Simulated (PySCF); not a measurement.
# Telling isomers of C₇H₇OP apart by NMR

[PySCF 2.14.0 with density-fitted response routines: GFN2-xTB geometry; PBE0/pcSseg-1 with gauge-including orbitals; non-relativistic; in vacuum; one averaged value for each set of equivalent atoms; one computed conformer]

Scale: 1H and 13C against TMS (reference shieldings calculated alike). Splittings of carbon signals by F and P are missing where no couplings were computed. Where no couplings were computed, multiplicities follow the n + 1 count of equivalent neighbours, and m marks all less simple cases (inequivalent or close neighbours, rings, F or P nearby). Shifts are as computed. Against solution values, carbons near 30 ppm lie about +3 ppm off and those near 130 ppm about +5 ppm. Of 1211 compounds with measured shifts, 218 miss one by over three times the rms of a fit or turn the order of signals round; such compounds aren't used in these exercises.

(1) Tabulate the signals of `CC(=O)c1ccpcc1`, `C#Cc1pc(C)oc1C`, `Cc1ccc(C=O)cp1`, `C=Cc1ocpc1C=C`, `Cc1cpccc1C=O`, `CC#CPc1ccco1` and their relative energies.

(2) What is the quickest way to tell CC(=O)c1ccpcc1 from C#Cc1pc(C)oc1C?

(3) What is the quickest way to tell Cc1cpccc1C=O from CC#CPc1ccco1?

(4) What is the quickest way to tell Cc1ccc(C=O)cp1 from C=Cc1ocpc1C=C?

Answers

(1) 
```json
{"SMILES": "CC(=O)c1ccpcc1", "carbon types": "2×C 4×CH 1×CH3", "δC": "201.1, 165.6, 138.3, 138.2, 28.8", "δH": "9.43 (m, 2H), 8.90 (m, 2H), 2.72 (s, 3H)", "E rel. (kcal/mol)": "0.0"}
{"SMILES": "C#Cc1pc(C)oc1C", "carbon types": "4×C 1×CH 2×CH3", "δC": "203.9, 171.7, 124.0, 93.5, 82.1, 21.4, 17.2", "δH": "3.15 (s, 1H), 2.73 (m, 3H), 2.68 (s, 3H)", "E rel. (kcal/mol)": "44.7"}
{"SMILES": "Cc1ccc(C=O)cp1", "carbon types": "2×C 4×CH 1×CH3", "δC": "196.9, 189.1, 172.1, 141.3, 140.6, 135.2, 28.2", "δH": "10.18 (m, 1H), 9.38 (m, 1H), 8.68 (m, 1H), 8.33 (m, 1H), 3.01 (m, 3H)", "E rel. (kcal/mol)": "3.5"}
{"SMILES": "C=Cc1ocpc1C=C", "carbon types": "2×C 3×CH 2×CH2", "δC": "189.0, 162.1, 148.3, 135.7, 129.7, 123.0, 121.9", "δH": "8.77 (m, 1H), 7.09 (m, 1H), 7.04 (m, 1H), 6.57 (m, 1H), 6.31 (m, 1H), 5.66 (m, 1H), 5.60 (m, 1H)", "E rel. (kcal/mol)": "37.0"}
{"SMILES": "Cc1cpccc1C=O", "carbon types": "2×C 4×CH 1×CH3", "δC": "195.0, 167.1, 163.4, 149.4, 138.2, 135.3, 25.6", "δH": "10.84 (s, 1H), 9.30 (m, 1H), 9.10 (m, 1H), 8.99 (m, 1H), 3.03 (s, 3H)", "E rel. (kcal/mol)": "5.4"}
{"SMILES": "CC#CPc1ccco1", "carbon types": "3×C 3×CH 1×CH3", "δC": "154.4, 151.7, 123.5, 117.8, 109.8, 77.0, 6.1", "δH": "7.71 (m, 1H), 6.85 (m, 1H), 6.65 (m, 1H), 5.31 (m, 1H), 2.06 (s, 3H)", "E rel. (kcal/mol)": "55.4"}
```

Energies are electronic energies at PBE0/pcSseg-1 on these geometries, without zero-point or thermal terms, each for the one conformer computed, which needn't be the lowest.

(2) Count the carbon signals: 5 against 7. The first has an aromatic CH at 165.6 ppm, the second an alkyne carbon (C) at 82.1 ppm. Their most deshielded carbons lie at 201.1 and 203.9 ppm. In the proton spectra the most deshielded non-exchanging signals are 9.43 (m, 2H) and 3.15 (s, 1H).

(3) Both give the same number of carbon signals, but DEPT or the intensities differ. The first has an aldehyde carbonyl carbon (CH) at 195.0 ppm, the second an alkyne carbon (C) at 77.0 ppm. Their most deshielded carbons lie at 195.0 and 154.4 ppm. In the proton spectra the most deshielded non-exchanging signals are 10.84 (s, 1H) and 7.71 (m, 1H).

(4) Both give the same number of carbon signals, but DEPT or the intensities differ. The first has a methyl carbon on an aromatic ring (CH3) at 28.2 ppm, the second a terminal =CH2 carbon at 123.0 ppm. Their most deshielded carbons lie at 196.9 and 189.0 ppm. In the proton spectra the most deshielded non-exchanging signals are 10.18 (m, 1H) and 8.77 (m, 1H).

Timing: 6 timed runs behind this (PBE0/pcSseg-1 NMR shielding; inputs of 16 atoms) took 29 s to 2 min of wall time each (median 78 s), on one thread of Arm Neoverse N1 or Arm Neoverse V1 (where recorded). Some hosts were shared with other jobs, which can slow a run.
